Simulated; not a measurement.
Reactions of C3H5F3, SMILES `FCC(F)CF`.

Program: an electronic-structure code. Geometries: PBE0-D4/def2-TZVP. ΔE: electronic, gas phase. CBS: MP2 limit from def2 TZ/QZ plus the TZ coupled-cluster correction, frozen cores. This one scheme is used for every species, atoms too. DFT in def2-TZVPP. Open shells (•) are unrestricted, without spin–orbit coupling. Spin–orbit coupling would lower the free atoms: a little for F. For Se outer-core shells are correlated without core-valence functions, so the limit isn't a true one: a few kJ/mol of doubt a bond, and 10 to 20 or more in all where bonds break to atoms. Scalar relativity is left out up to krypton. Each species was taken in one conformer, which may not be the lowest.

```csv
reaction,CCSD(T)/CBS(def2) (kcal/mol)
`FCC(F)CF` + `OBF` → `FBOCF` + `FCCF`,8.9
`FCC(F)CF` + `CBN` → `CBNCF` + `FCCF`,3.4
`FCC(F)CF` + `FCOC(F)F` → `FC[C@@H](F)[C@@H](F)OC(F)F` + fluoromethane,-0.3
`FCC(F)CF` → `[CH2]C(F)CF`• + F•,?
`FCC(F)CF` + `B[SeH]` → `B[Se]CF` + `FCCF`,4.9
`FCC(F)CF` + `O[SiH2][SiH3]` → `FCO[SiH2][SiH3]` + `FCCF`,?
```

(1) Fill in the missing values. (Estimate.)

Largest T1 diagnostic: 0.013, for `OBF`.

Answers

(1) The calculation gave: `FCC(F)CF` → `[CH2]C(F)CF`• + F•: +116.2 kcal/mol; `FCC(F)CF` + `O[SiH2][SiH3]` → `FCO[SiH2][SiH3]` + `FCCF`: +6.6 kcal/mol.

Wall times of runs on species here: CCSD(T)/def2-TZVPP single point (14 runs), 1.5 s to 18 min each. They ran on 2 to 4 threads of various AMD EPYC and Arm Neoverse processors (where recorded), plus one NVIDIA H100 GPU for 2 of the runs. Some shared hosts and GPUs; development build.
